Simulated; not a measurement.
Hs5+, configuration [Rn] 5f14 6d3. All-electron calculation, scalar-relativistic Kohn-Sham, r2SCAN, spin-polarised, spherical densities, finite nucleus; open shells are filled with parallel spins first (spin-orbit coupling, left out, can overturn this in heavy ions); meta-GGA in the generalised Kohn-Sham scheme; Fermi nuclear charge, rms radius 5.97 fm (estimated from 0.836 A^(1/3) + 0.57 fm). Program: a radial shooting solver on a logarithmic mesh with Libxc functionals.

Radial electron density D(r) = 4 pi r^2 rho(r):

```
   r/bohr * D(r) (the largest magnitude, 223, reaches the edge; | marks zero)
  0.00113 |              *
 0.001316 |                 *
 0.001532 |                   *
 0.001769 |                      *
 0.002059 |                         *
 0.002378 |                            *
 0.002769 |                               *
 0.003198 |                                  *
 0.003723 |                                    *
 0.004334 |                                      *
 0.005005 |                                        *
 0.005827 |                                        *
 0.006729 |                                        *
 0.007834 |                                       *
 0.009047 |                                     *
  0.01053 |                                   *
  0.01226 |                                  *
  0.01416 |                                  *
  0.01648 |                                    *
  0.01904 |                                        *
  0.02216 |                                             *
   0.0256 |                                                  *
   0.0298 |                                                     *
  0.03469 |                                                      *
  0.04006 |                                                   *
  0.04664 |                                               *
  0.05386 |                                           *
   0.0627 |                                           *
  0.07242 |                                               *
   0.0843 |                                                    *
  0.09814 |                                                      *
   0.1133 |                                                  *
   0.1319 |                                          *
   0.1524 |                                    *
   0.1774 |                                    *
   0.2049 |                                        *
   0.2385 |                                         *
   0.2777 |                                  *
   0.3207 |                         *
   0.3733 |                 *
   0.4311 |               *
   0.5019 |                *
   0.5796 |               *
   0.6748 |             *
   0.7856 |         *
   0.9073 |       *
    1.056 |     *
     1.22 |   *
     1.42 |  *
     1.64 | *
    1.909 |*
    2.223 *
    2.567 *
    2.988 *
    3.451 *
    4.018 *
     4.64 *
    5.401 *
```

D(r) has 5 maxima, at r = 0.00587, 0.0331, 0.0958, 0.226, 0.522 bohr, and minima at 0.0131, 0.0588, 0.164, 0.435 bohr, inside which lie 1.78, 10.61, 30.33, 62.72 electrons.

The run behind this took 0.33 s (wall time) on one thread (processor not recorded).
